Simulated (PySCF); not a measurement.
Intended: C$_{3}$H$_{7}$O (SMILES [CH2]C(C)O), doublet, geometry from GFN2-xTB, MP2/STO-3G (PySCF).

PySCF was given this input:
```python
from pyscf import gto, scf, mp

mol = gto.M(
    atom='''
C 
C  1 1.473571
C  2 1.550016 1 110.786492
O  2 1.409103 1 113.199279 3 125.122283
H  1 1.072201 2 120.816556 4 10.496953
H  1 1.071079 5 119.232529 2 -178.231109
H  2 1.101765 4 104.510987 1 -119.989178
H  3 1.086841 2 109.403484 7 -60.110652
H  3 1.088324 8 109.025047 2 120.311326
H  3 1.085572 8 109.360545 9 119.031448
H  4 0.963984 2 108.552522 7 -174.765075
''',
    basis='sto-3g',
    spin=1,
    verbose=4,
)

mf = scf.UHF(mol)
mf.max_cycles = 200
mf.conv_tol = 1e-2
mf.kernel()

pt = mp.MP2(mf)
pt.kernel()
print('E(MP2) = %.10f' % pt.e_tot)
```

Output, abridged:

```
PySCF version 2.14.0

[INPUT] verbose = 4
[INPUT] num. atoms = 11
[INPUT] num. electrons = 33
[INPUT] charge = 0
[INPUT] spin (= nelec alpha-beta = 2S) = 1
[INPUT] symmetry False subgroup None
[INPUT] Mole.unit = angstrom
[INPUT] Symbol           X                Y                Z      unit          X                Y                Z       unit  Magmom
[INPUT]  1 C      0.000000000000   0.000000000000   0.000000000000 AA    0.000000000000   0.000000000000   0.000000000000 Bohr   0.0
[INPUT]  2 C      1.473571000000   0.000000000000   0.000000000000 AA    2.784645615101   0.000000000000   0.000000000000 Bohr   0.0
[INPUT]  3 C      2.023650844487   0.000000000000   1.449124482212 AA    3.824145867824   0.000000000000   2.738448391782 Bohr   0.0
[INPUT]  4 O      2.028659428567  -1.059347815467  -0.745137777157 AA    3.833610720008  -2.001877241888  -1.408106323893 Bohr   0.0
[INPUT]  5 H     -0.549278971509  -0.837072323316  -0.383689355336 AA   -1.037986822134  -1.581837437520  -0.725067798496 Bohr   0.0
[INPUT]  6 H     -0.534362133226   0.831407326591   0.412830706351 AA   -1.009798083136   1.571132145214   0.780136970813 Bohr   0.0
[INPUT]  7 H      1.854846373206   0.910816102559  -0.488803879210 AA    3.505151648502   1.721192983681  -0.923705460331 Bohr   0.0
[INPUT]  8 H      3.110161907550  -0.005406866035   1.422897875065 AA    5.877354208323  -0.010217495999   2.688887287098 Bohr   0.0
[INPUT]  9 H      1.677140403840  -0.885536758942   1.978467747080 AA    3.169336035700  -1.673421947636   3.738762188266 Bohr   0.0
[INPUT] 10 H      1.680831644665   0.883730379119   1.978239007093 AA    3.176311469918   1.670008384493   3.738329932337 Bohr   0.0
[INPUT] 11 H      1.664996711302  -1.889281723021  -0.416163174155 AA    3.146387782662  -3.570225028655  -0.786434422283 Bohr   0.0

nuclear repulsion = 127.005166069686
number of shells = 19
number of NR pGTOs = 81
number of NR cGTOs = 27
basis = sto-3g
ecp = {}

******** <class 'pyscf.scf.uhf.UHF'> ********
method = UHF
initial guess = minao
damping factor = 0
level_shift factor = 0
DIIS = <class 'pyscf.scf.diis.CDIIS'>
diis_start_cycle = 1
diis_space = 8
diis_damp = 0
SCF conv_tol = 0.01
SCF conv_tol_grad = None
SCF max_cycles = 50
direct_scf = True
direct_scf_tol = 1e-13
number electrons alpha = 17  beta = 16
<class 'pyscf.scf.uhf.UHF'> does not have attributes  max_cycles
Set gradient conv threshold to 0.1
init E= -190.560719317886

cycle= 1 E= -189.978601960552  delta_E= 0.582  |g|= 0.325  |ddm|= 2.75
cycle= 2 E= -190.059591426288  delta_E= -0.081  |g|= 0.0865  |ddm|= 0.528
cycle= 3 E= -190.065252867526  delta_E= -0.00566  |g|= 0.0271  |ddm|= 0.128
Extra cycle  E= -190.066108945143  delta_E= -0.000856  |g|= 0.0132  |ddm|= 0.0456
converged SCF energy = -190.066108945143  <S^2> = 0.75899246  2S+1 = 2.0089723

******** <class 'pyscf.mp.ump2.UMP2'> ********
nocc = (np.int64(17), np.int64(16)), nmo = (27, 27)
E(UMP2) = -190.237325076086  E_corr = -0.171216130943043
E(SCS-UMP2) = -190.255613825314  E_corr = -0.189504880171835
E_corr(same-spin) = -0.018409011876711
E_corr(oppo-spin) = -0.152807119066332
E(MP2) = -190.2373250761
```

**Question.** Find the mistake and give the fix.

**Answer.** mf.max_cycles is no attribute (max_cycle is), and conv_tol is loose. The run ends without an error, but with the wrong result: -190.23733 Eh against -190.23699 Eh for the correct input (-0.207 kcal/mol). Signs: <S^2> 0.76 in place of 0.77; MP2 correlation energy -0.1712 Eh in place of -0.1706 Eh. Mend: drop both lines.
```diff
 mf = scf.UHF(mol)
-mf.max_cycles = 200
-mf.conv_tol = 1e-2
 mf.kernel()
```
